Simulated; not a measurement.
Relaxation of a periodic cell of 33 atoms, Th$_{32}$H (host Th, host structure fcc, interstitial H), to a largest force component of 0.08 eV/Å in at most 25 steps.

Computed with DFT PBE, scalar-relativistic, plane waves, PAW. Settings: accuracy low, cutoff 420 eV, k mesh 1x1x1, fermi-dirac smearing 0.1 eV, no spin polarisation.

```xyz
33
Lattice="10.1600 0.0000 0.0000 0.0000 10.1600 0.0000 0.0000 0.0000 10.1600" Properties=species:S:1:pos:R:3:forces:R:3
Th 5.080 0.000 0.000 0.04 0.00 0.00
Th 7.620 2.540 0.000 0.00 -0.04 0.00
Th 7.620 0.000 2.540 0.00 -0.01 -0.17
Th 0.000 0.000 0.000 -0.04 0.00 0.00
Th 2.540 2.540 0.000 0.00 -0.09 0.00
Th 5.080 5.080 0.000 0.09 0.00 0.00
Th 7.620 7.620 0.000 0.00 0.04 0.00
Th 2.540 0.000 2.540 0.00 0.00 0.04
Th 5.080 2.540 2.540 0.01 -0.01 0.01
Th 7.620 5.080 2.540 0.00 -0.01 0.04
Th 5.080 0.000 5.080 -0.18 -0.01 0.01
Th 7.620 2.540 5.080 0.00 0.16 0.01
Th 7.620 0.000 7.620 0.00 -0.01 0.19
Th 0.000 5.080 0.000 -0.09 0.00 0.00
Th 2.540 7.620 0.000 0.00 0.10 0.00
Th 0.000 2.540 2.540 -0.01 -0.01 0.01
Th 2.540 5.080 2.540 0.00 0.00 0.09
Th 5.080 7.620 2.540 0.01 0.01 0.00
Th 0.000 0.000 5.080 0.17 -0.01 0.01
Th 2.540 2.540 5.080 0.00 -0.04 0.00
Th 5.080 5.080 5.080 0.04 -0.01 0.00
Th 7.620 7.620 5.080 0.00 -0.20 0.01
Th 2.540 0.000 7.620 0.00 0.00 -0.04
Th 5.080 2.540 7.620 0.01 -0.01 -0.01
Th 7.620 5.080 7.620 0.00 -0.01 -0.04
Th 0.000 7.620 2.540 -0.01 0.01 0.01
Th 0.000 5.080 5.080 -0.04 -0.01 0.00
Th 2.540 7.620 5.080 0.00 0.04 0.00
Th 0.000 2.540 7.620 -0.01 -0.01 -0.01
Th 2.540 5.080 7.620 0.00 0.00 -0.09
Th 5.080 7.620 7.620 0.00 0.01 -0.01
Th 0.000 7.620 7.620 0.00 0.01 -0.01
H 7.603 -0.047 5.106 0.03 0.10 -0.05
```

Where does it end, and by what steps?

It did not converge within its limit. The force dipped under the threshold on the way, but the program's further checks kept it going. Limits of this set-up: coarse k mesh, low accuracy level. After 24 steps the energy has fallen by 4.186 eV; Th12 moved furthest, 0.75 Å. Parted: Th12–H33.

```tsv
step	energy less start (eV)	largest force component (eV/Å)	accepted
0	0.0000	0.204	yes
1	-0.0322	0.073	yes
2	-0.0345	0.104	yes
3	-0.0638	0.215	yes
4	-0.9625	0.850	yes
5	-2.5781	0.615	yes
6	-3.2591	0.297	yes
7	-3.5592	0.196	yes
8	-3.5819	0.334	yes
9	-3.6777	0.147	yes
10	-3.6557	0.370	no
11	-3.7107	0.151	yes
12	-3.7396	0.122	yes
13	-3.7732	0.106	yes
14	-3.7986	0.228	yes
15	-3.8613	0.111	yes
16	-3.8007	0.475	no
17	-3.9316	0.064	yes
18	-3.9436	0.157	yes
19	-3.8742	0.287	no
20	-3.9989	0.090	yes
21	-4.0384	0.154	yes
22	-4.0965	0.179	yes
23	-4.1201	0.222	yes
24	-4.1856	0.125	yes
```

```xyz
33
Lattice="10.1600 0.0000 0.0000 0.0000 10.1600 0.0000 0.0000 0.0000 10.1600" Properties=species:S:1:pos:R:3
Th 4.556 0.209 -0.005
Th 8.125 2.190 0.004
Th 7.383 -0.268 2.436
Th 0.395 -0.056 -0.016
Th 2.125 2.847 0.014
Th 5.520 5.066 -0.006
Th 7.306 8.008 -0.003
Th 2.759 0.273 2.670
Th 5.360 2.745 2.121
Th 7.848 5.398 2.558
Th 5.628 0.376 5.078
Th 7.582 3.287 5.081
Th 7.403 -0.265 7.724
Th -0.454 5.226 -0.005
Th 3.002 7.243 0.009
Th -0.324 2.350 2.859
Th 2.354 4.794 2.396
Th 4.804 7.427 2.732
Th -0.260 -0.477 5.089
Th 2.214 2.217 5.062
Th 4.582 4.633 5.102
Th 7.386 7.169 5.077
Th 2.760 0.295 7.478
Th 5.375 2.731 8.046
Th 7.835 5.397 7.601
Th 0.294 7.830 2.126
Th 0.517 5.384 5.083
Th 2.640 8.056 5.079
Th -0.311 2.368 7.303
Th 2.375 4.781 7.782
Th 4.801 7.447 7.435
Th 0.308 7.812 8.037
H 7.632 -0.620 5.080
```

Run time: 52 s on 4 threads of AMD EPYC 9R45 96-Core Processor (Zen 5), with other jobs on the host, peak memory 1.2 GiB.
